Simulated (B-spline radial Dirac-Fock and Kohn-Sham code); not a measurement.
# Scattering functions of Hs⁸⁵⁺

System: Hs⁸⁵⁺ in the configuration [Ar] 3d5 (predicted ground configuration).

The run's input, task.json:

```json
{"items": [{
  "Z": 108,
  "q": 85,
  "cfg": [[1, 0, 2], [2, 0, 2], [2, 1, 6], [3, 0, 2], [3, 1, 6], [3, 2, 5]],
  "A": 269,
  "rrms": 5.9666,
  "do": ["scatter"],
  "s": [0.0, 0.09, 0.11, 0.14, 0.17, 0.2, 0.25, 0.3, 0.36, 0.44, 0.53, 0.64, 0.77, 0.94, 1.13, 1.37, 1.66, 2.01, 2.43, 2.94, 3.56, 4.3, 5.21],
  "pz": [0, 0.1, 0.14, 0.2, 0.28, 0.39, 0.56, 0.78, 1.1, 1.6, 2.2, 3.1, 4.4, 6.1, 8.6, 12.0, 17.0, 24.0, 34.0, 48.0, 68.0],
  "hv_scatter": [1000, 2000, 5000, 10000, 20000, 30000, 50000, 1000000]
}]}
```

Command: `python xray_run.py task.json out`

Method: Dirac-Fock orbitals of the configuration average with a finite nucleus. Computed with a B-spline atomic structure program. f₀ is the Fourier transform of the spherical electron density, S the Waller-Hartree incoherent function, and s = sin θ/λ.

```
s (Å⁻¹)      f₀       S
      0  23.000   0.000
   0.09  22.988   0.012
   0.11  22.982   0.018
   0.14  22.970   0.029
   0.17  22.956   0.042
    0.2  22.940   0.058
   0.25  22.906   0.091
    0.3  22.864   0.130
   0.36  22.805   0.187
   0.44  22.709   0.278
   0.53  22.580   0.401
   0.64  22.392   0.580
   0.77  22.127   0.830
   0.94  21.716   1.212
   1.13  21.179   1.707
   1.37  20.396   2.415
   1.66  19.326   3.358
   2.01  17.912   4.569
   2.43  16.135   6.039
   2.94  14.013   7.744
   3.56  11.691   9.602
    4.3   9.475  11.469
   5.21   7.599  13.301
```

f₀ starts at the number of electrons, 23, and has fallen to half at s ≈ 3.62 Å⁻¹. The sum of ⟨r²⟩ over the electrons is 0.2055 bohr².
